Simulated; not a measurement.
Saddle point of CH11N3Si, singlet (SiN₂H₆ ([NH2][SiH2][NH2]) + CH₅N ([CH3][NH2]) → CH₈N₂Si ([CH3][NH][SiH2][NH2]) + NH₃; bonds formed: Si1–N7, N2–H6; bonds broken: Si1–N2, H6–N7), PBE0-D4/def2-TZVP structure:

Si1  (-0.468, 0.522, -0.528)
N2  (0.353, -1.171, -1.237)
H3  (-1.787, -0.191, -0.540)
H4  (-0.901, 1.766, 0.254)
N5  (0.287, 1.434, -1.772)
H6  (0.660, -1.080, 0.073)
N7  (0.501, -0.197, 0.929)
C8  (-0.243, -0.423, 2.159)
H9  (-0.302, -1.866, -1.569)
H10  (1.151, -1.153, -1.859)
H11  (0.595, 1.044, -2.646)
H12  (0.163, 2.432, -1.801)
H13  (1.338, 0.350, 1.104)
H14  (-0.717, 0.499, 2.512)
H15  (-1.032, -1.153, 1.972)
H16  (0.403, -0.813, 2.949)
(Å)

Energies are electronic, without zero-point energy. Barriers and step energies count from the start structure reached by relaxing down the imaginary mode; all methods use the PBE0-D4 structures, on which another method's saddle can fall below an end. Basis: def2-TZVPP, with def2-QZVPP for the basis limit; cores frozen in the correlated methods. B3LYP uses VWN-RPA correlation. Extrapolation: Hartree–Fock as exp(−7.88 √X), correlation as X^−2.97.

```csv
method,barrier (kcal/mol),step energy (kcal/mol)
SPW92,14.99,-1.84
PBE-D4,23.15,-1.25
BLYP-D4,27.80,-1.40
r2SCAN-D4,25.53,-0.96
B97M-V,29.33,-1.00
PBE0-D4,26.09,-0.97
B3LYP-D4,29.99,-1.06
r2SCAN0-D4,27.61,-0.78
BHLYP-D4,33.74,-0.75
CAM-B3LYP-D4,30.49,-0.72
wB97X-V,29.47,-0.72
wB97M-V,?,-0.96
B2PLYP,?,-0.38
PBE-QIDH,27.86,-0.73
RPA on PBE,29.19,-1.09
HF,46.72,1.19
MP2,?,-1.25
CCSD,31.95,-0.69
CCSD(T),29.23,-1.08
```

**Question.** Fill in the withheld barriers. (To be estimated.)

**Answer.** Computed: MP2 27.21; wB97M-V 28.75; B2PLYP 31.14 kcal/mol. Each is the energy of the saddle less that of the start structure, by the same method.

For comparison, the barrier by CCSD(T) at an estimated basis limit (MP2 extrapolated from triple and quadruple zeta, plus CCSD(T) − MP2 in triple zeta) is 29.55 kcal/mol.

No T1 diagnostic of these runs exceeds 0.010.

Labels in which every atom is bracketed show which atoms are joined, not bond orders.

For scale, one of the runs: CCSD(T)/def2-TZVPP, 320 basis functions, launched by `dft run in.yaml --threads 8 --pin off --events-out ev --progress --plain --max-ram 19148MiB`. The run took 4.5 min on 8 CPU threads of an Arm Neoverse V2 (shared host), with 13 GiB of host memory at its peak.
